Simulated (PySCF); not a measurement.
**Radial density of Bh⁶⁴⁺ (bohrium, charge +64)**

r2SCAN, [Kr] 4d7, high-spin 4F determinant. Computed with PySCF 2.14 in an uncontracted even-tempered set (18 s from 10 bohr⁻², ratio 2.5; 14 p from 14 bohr⁻², ratio 2.5; 8 d from 14 bohr⁻², ratio 2.5; 4 f from 62 bohr⁻², ratio 2.7; 3 g from 93 bohr⁻², ratio 2.7), with scalar relativity by spin-free X2C-1e.

```json
{"r (bohr)": "0.0108", "4πr²ρ (e/bohr)": "145.2", "4πr²(ρα − ρβ)": "0.0134"}
{"r (bohr)": "0.0181", "4πr²ρ (e/bohr)": "158.2", "4πr²(ρα − ρβ)": "0.1484"}
{"r (bohr)": "0.0304", "4πr²ρ (e/bohr)": "219.8", "4πr²(ρα − ρβ)": "1.1463"}
{"r (bohr)": "0.0512", "4πr²ρ (e/bohr)": "176.0", "4πr²(ρα − ρβ)": "4.8401"}
{"r (bohr)": "0.0861", "4πr²ρ (e/bohr)": "201.4", "4πr²(ρα − ρβ)": "5.6751"}
{"r (bohr)": "0.145", "4πr²ρ (e/bohr)": "113.5", "4πr²(ρα − ρβ)": "0.6425"}
{"r (bohr)": "0.244", "4πr²ρ (e/bohr)": "88.70", "4πr²(ρα − ρβ)": "15.9074"}
{"r (bohr)": "0.410", "4πr²ρ (e/bohr)": "12.73", "4πr²(ρα − ρβ)": "2.7104"}
{"r (bohr)": "0.690", "4πr²ρ (e/bohr)": "0.02613", "4πr²(ρα − ρβ)": "0.0074"}
```

Densities and radii are taken from the X2C orbitals without a picture-change correction, which distorts them close to the nucleus.

Spin-orbit coupling is strong in this species (close to jj coupling), so the high-spin LS determinant is a model state, not a physical level.
